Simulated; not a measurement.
Results at the PBE0-D4/def2-TZVP geometry: HOMO energy (B3LYP/def2-TZVPP) -7.02 eV; LUMO energy (ωB97M-V/def2-TZVPP) 0.08 eV; HOMO–LUMO gap (B3LYP/def2-TZVPP) 4.71 eV.

Each molecule was computed in one conformer, which needn't be the lowest.

(1) Which molecule gave them?
A. `CC[O][Ti]([Cl])([O]CC)[O]CC`
B. `CC[N](C)[Ti]([Cl])([Cl])[N](C)CC`
C. `[NH2][Ti]([OH])([F])[F]`
D. `CC(C)[NH][Ti]([Cl])([Cl])[NH]C(C)C`

Answers

(1) D. The others give `[NH2][Ti]([OH])([F])[F]`: -7.85, 0.42, 5.63; `CC[N](C)[Ti]([Cl])([Cl])[N](C)CC`: -6.71, 0.22, 4.58; `CC[O][Ti]([Cl])([O]CC)[O]CC`: -7.74, 1.03, 6.36.

B3LYP here is the variant with VWN-RPA as its local correlation; programs differ in this.

Wall time of a run on species here: PBE0-D4/def2-TZVP vibrational analysis, 41 s. It ran on 4 threads (processor not recorded). Development build of the program.
